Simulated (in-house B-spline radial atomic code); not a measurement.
Orbital energies and mean radii along the 20-electron series, configuration [Ar] 3d2. The effective charge is n√(-2ε), a non-relativistic measure. Computed with an all-electron radial atomic-structure program (B-spline basis): Dirac-Hartree-Fock, average of the configuration, finite nuclei.

| ion | Z | energy of 3p3/2 (Eh) | mean radius of 3p3/2 (bohr) | energy of 3p1/2 (Eh) | mean radius of 3p1/2 (bohr) | energy of 2p3/2 (Eh) | mean radius of 2p3/2 (bohr) | effective charge of 3p3/2 |
| --- | --- | --- | --- | --- | --- | --- | --- | --- |
| Cm76+ | 96 | -382.96 | 0.13891 | -429.37 | 0.12263 | -934.27 | 0.052772 | 83.026 |
| Bk77+ | 97 | -392.7 | 0.13717 | -441.69 | 0.12066 | -956.63 | 0.052148 | 84.075 |
| Cf78+ | 98 | -402.56 | 0.13547 | -454.27 | 0.11872 | -979.27 | 0.051538 | 85.124 |
| Es79+ | 99 | -412.56 | 0.1338 | -467.12 | 0.11682 | -1002.19 | 0.05094 | 86.175 |
| Fm80+ | 100 | -422.7 | 0.13217 | -480.25 | 0.11495 | -1025.39 | 0.050354 | 87.227 |
| Md81+ | 101 | -432.96 | 0.13057 | -493.66 | 0.11311 | -1048.88 | 0.04978 | 88.28 |
| No82+ | 102 | -443.37 | 0.12901 | -507.37 | 0.11129 | -1072.64 | 0.049217 | 89.334 |
| Lr83+ | 103 | -453.9 | 0.12748 | -521.38 | 0.10951 | -1096.69 | 0.048665 | 90.389 |
| Rf84+ | 104 | -464.58 | 0.12598 | -535.7 | 0.10775 | -1121.03 | 0.048123 | 91.446 |
| Db85+ | 105 | -475.38 | 0.12451 | -550.35 | 0.10601 | -1145.64 | 0.047592 | 92.504 |
| Sg86+ | 106 | -486.33 | 0.12307 | -565.33 | 0.1043 | -1170.55 | 0.047071 | 93.563 |

How does the screening of 3p3/2 change?

Z less the effective charge goes from 12.97 at Z = 96 to 12.44 at Z = 106.

Timing: 11 timed runs behind this needed 0.36 to 0.66 s of wall time each (median 0.55 s), on one thread (processor not recorded).
